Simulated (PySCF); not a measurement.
A species of formula C7H11N has this rotational fingerprint, computed with PBE0/pcSseg-1 in PySCF (dipole) on a GFN2-xTB geometry, gas phase:

* Rotational constants: A = 4201, B = 1465, C = 1315 MHz
* Dipole components: |μa| = 1.69 D, |μb| = 1.65 D, |μc| = 0.15 D
* Inertial defect: -81.10 u·Å²
* κ: -0.90

Question: Which candidate fits, each taken in the one conformer that was computed?
A. `[CH2:1]=[CH:2]/[CH:3]=[N:4]/[CH:5]1[CH2:6][CH2:7][CH2:8]1` with C1–C2–C3–N4 179°, C3–N4–C5–C6 131°, N4–C5–C6–C7 128°, C5–C6–C7–C8 -12°, C6–C7–C8–C5 12°, N4–C5–C8–C7 -128°
B. `[CH2:1]=[N:2][C:3](=[CH2:4])[CH2:5]/[CH:6]=[CH:7]/[CH3:8]` with C1–N2–C3–C4 -57°, N2–C3–C5–C6 -78°, C3–C5–C6–C7 102°
C. `[CH2:1]=[C:2]([CH3:3])[C@H:4]1[CH:5]=[N:6][CH2:7][CH2:8]1` with C1–C2–C4–C5 -32°

Answer: C. It is C=C(C)[C@H]1C=NCC1, an asymmetric top, point group C1. The candidates at the same level (rigid rotor, commonest isotopes):

```
            SMILES  A (MHz)  B (MHz)  C (MHz)  μa (D)  μb (D)  μc (D)  Δ (u·Å²)  point group                        rotor
   C=NC(=C)C/C=C/C     3343     1218     1002    0.52    0.68    1.11    -62.06           C1               asymmetric top
C=C(C)[C@H]1C=NCC1     4201     1465     1315    1.69    1.65    0.15    -81.10           C1               asymmetric top
    C=C/C=N/C1CCC1     8437    836.8    811.0    0.46    0.00    1.20    -40.67           Cs  near-prolate asymmetric top
```

`C=NC(=C)C/C=C/C` has C 24 % too low; `C=C/C=N/C1CCC1` has A 101 % too high. No structure here is proved a minimum.

Run times: 3 timed runs behind this (PBE0/pcSseg-1 NMR shielding; inputs of 19 atoms) took 25 to 33 s of wall time each, on one thread of Arm Neoverse V2 (where recorded). Some hosts were shared, so the times are rough.
